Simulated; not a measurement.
Consider the ligand exchange at the In–C bond: `[CH3][InH2]` + tert-butylamine → `CC(C)(C)[NH][InH2]` + CH₄.

Isolated molecules relaxed with PBE0-D4/def2-TZVP; ΔE leaves out vibrations. CCSD(T)/CBS adds triple-zeta CCSD(T) − MP2 to the extrapolated MP2 energy (def2 sets, frozen cores). This one scheme is used for every species. DFT in def2-TZVPP. def2 core potentials past Kr. For In outer-core shells are correlated without core-valence functions, which leaves a few kJ/mol of doubt a bond. Each species was taken in one conformer, which may not be the lowest.

```
       level  ΔE (kJ/mol)
CAM-B3LYP-D4        -50.4
HF/CBS(def2)        -33.7
```

(1) What does CCSD(T)/CBS give? (An estimate is asked.)

Largest T1 diagnostic among the species: 0.014.

Results:

(1) Computed: -56.2 kJ/mol. The listed levels differ from it by 5.8, 22.5 kJ/mol.

From BLYP to BHLYP (50 % exact exchange), in def2-TZVPP and without D4, ΔE moves by +6.1 kJ/mol. In def2-TZVPP, CCSD(T) changes the Hartree–Fock value by −18.8 kJ/mol (the triples alone add −4.6 kJ/mol) and MP2 changes it by −22.5 kJ/mol. Leaving LDA and LC-ωPBE aside and taking each functional with its dispersion term where it has one, the values, not all of them listed here, spread over 13.3 kJ/mol, from BLYP-D4 to HSE06-D4. LDA lies −8.7 kJ/mol from PBE without D4.

CCSD(T)/CBS has its own doubt, a few kJ/mol and more with outer-core shells, so smaller differences from it don't rank the levels.

Wall times of runs on species here (5 to 18 atoms): BLYP-D4/def2-TZVPP single point (4 runs), 0.25 to 4.3 s each on 2 to 4 threads, plus one NVIDIA H100 GPU for one of the runs; PBE0-D4/def2-TZVP vibrational analysis (3 runs), 1.7 s to 5.1 min each on 2 to 4 threads. The processor wasn't recorded. Some GPUs were shared, so the times are rough. The program was a development build.
